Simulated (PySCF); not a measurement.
Isomers C$_{5}$H$_{4}$F$_{4}$O$_{2}$:

A. `F/C=C/O/C=C(\F)OC(F)F`
B. SMILES F[C@@H]1C=C(OC(F)(F)F)OC1
C. `FC(F)(F)O[C@@]1(F)C=CCO1`

Spectrum 1. $^{1}$H NMR (400 MHz, computed): δ 6.26 (m, 1H), 4.93 (m, 1H), 4.86 (m, 1H), 4.73 (m, 1H). $^{13}$C{$^{1}$H} NMR (computed): δ 169.1 (C), 128.9 (C), 98.1 (CH), 81.8 (CH), 78.8 (CH2).

Spectrum 2. $^{1}$H NMR (400 MHz, computed): δ 7.49 (m, 1H), 7.03 (m, 1H), 6.88 (m, 1H), 6.04 (m, 1H). $^{13}$C{$^{1}$H} NMR (computed): δ 158.0 (C), 151.9 (CH), 145.1 (CH), 124.6 (CH), 121.5 (CH).

Spectrum 3. $^{1}$H NMR (400 MHz, computed): δ 6.46 (m, 1H), 6.11 (m, 1H), 5.26 (m, 1H), 5.24 (m, 1H). $^{13}$C{$^{1}$H} NMR (computed): δ 142.3 (CH), 137.1 (C), 133.5 (CH), 129.4 (C), 81.3 (CH2).

- shieldings: GIAO PBE0/pcSseg-1
- geometry: GFN2-xTB
- run in PySCF 2.14
- equivalent nuclei averaged, a single conformation, non-relativistic, gas phase

δ = σ(ref) − σ, references computed at the same level: $^{1}$H (31.72 ppm), $^{13}$C (186.93 ppm) vs TMS. Splittings of carbon signals by F and P are missing where no couplings were computed. Where no couplings were computed, multiplicities follow the n + 1 count of equivalent neighbours, and m marks all less simple cases (inequivalent or close neighbours, rings, F or P nearby). Shifts are as computed. Against solution values, carbons near 30 ppm lie about +3 ppm off and those near 130 ppm about +5 ppm. Of 1211 compounds with measured shifts, 218 miss one by over three times the rms of a fit or turn the order of signals round; such compounds aren't used in these exercises.

**Question.** Match each spectrum to its structure.

**Answer.** 1–B, 2–A, 3–C.

- Spectrum 1 (B): 5 $^{13}$C signals; δC 169.1 is an alkene carbon bearing oxygen; δC 128.9 is a CF3 carbon.
- Spectrum 2 (A): 5 $^{13}$C signals; δC 158.0 is an alkene carbon bearing oxygen; δC 145.1 is an alkene carbon bearing oxygen.
- Spectrum 3 (C): 5 $^{13}$C signals; δC 142.3 is an alkene CH; δC 137.1 is an sp3 carbon bearing two oxygens.

Time and hardware: 3 timed runs behind this (PBE0/pcSseg-1 NMR shielding; inputs of 15 atoms) needed 33 to 53 s of wall time each, on one thread of Arm Neoverse V1 (where recorded). Some hosts were shared with other jobs.
